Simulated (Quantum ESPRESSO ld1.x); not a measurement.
Species: the lawrencium ion Lr3+. Configuration: [Rn] 5f14. Method: Dirac Kohn-Sham, BP86, spin-unpolarised, spherical densities, point nucleus; computed with ld1.x of Quantum ESPRESSO 7.5.

Unscreened Slater integrals over Kohn-Sham orbitals (eV). Large and small components are both included. Empty in this configuration: 7s1/2.

\begin{tabular}{lr}
integral & value \\ \hline
F0(5f7/2,5f7/2) & 24.781 \\
F2(5f7/2,5f7/2) & 12.248 \\
F4(5f7/2,5f7/2) & 7.9966 \\
F6(5f7/2,5f7/2) & 5.8741 \\
F0(5f7/2,5f5/2) & 25.166 \\
F2(5f7/2,5f5/2) & 12.449 \\
F4(5f7/2,5f5/2) & 8.1343 \\
G2(5f7/2,5f5/2) & 12.424 \\
G4(5f7/2,5f5/2) & 8.1211 \\
G6(5f7/2,5f5/2) & 5.9689 \\
F0(5f7/2,6p3/2) & 18.218 \\
F2(5f7/2,6p3/2) & 7.5192 \\
G2(5f7/2,6p3/2) & 4.4323 \\
G4(5f7/2,6p3/2) & 3.3255 \\
F0(5f7/2,6p1/2) & 20.862 \\
G4(5f7/2,6p1/2) & 4.9939 \\
F0(5f7/2,7s1/2) & 10.999 \\
G3(5f7/2,7s1/2) & 0.68123 \\
F0(5f5/2,5f5/2) & 25.570 \\
F2(5f5/2,5f5/2) & 12.672 \\
F4(5f5/2,5f5/2) & 8.2901 \\
F0(5f5/2,6p3/2) & 18.352 \\
F2(5f5/2,6p3/2) & 7.4114 \\
G2(5f5/2,6p3/2) & 4.1776 \\
G4(5f5/2,6p3/2) & 3.1638 \\
F0(5f5/2,6p1/2) & 21.069 \\
G2(5f5/2,6p1/2) & 6.6277 \\
F0(5f5/2,7s1/2) & 11.033 \\
G3(5f5/2,7s1/2) & 0.64348 \\
F0(6p3/2,6p3/2) & 15.725 \\
F2(6p3/2,6p3/2) & 8.6151 \\
F0(6p3/2,6p1/2) & 17.025 \\
G2(6p3/2,6p1/2) & 8.3617 \\
F0(6p3/2,7s1/2) & 10.411 \\
G1(6p3/2,7s1/2) & 1.6273 \\
F0(6p1/2,6p1/2) & 18.901 \\
F0(6p1/2,7s1/2) & 10.692 \\
G1(6p1/2,7s1/2) & 0.82149 \\
F0(7s1/2,7s1/2) & 8.7375 \\
\end{tabular}

Time and hardware: the calculation behind this needed 0.92 s of wall time on one thread (processor not recorded).
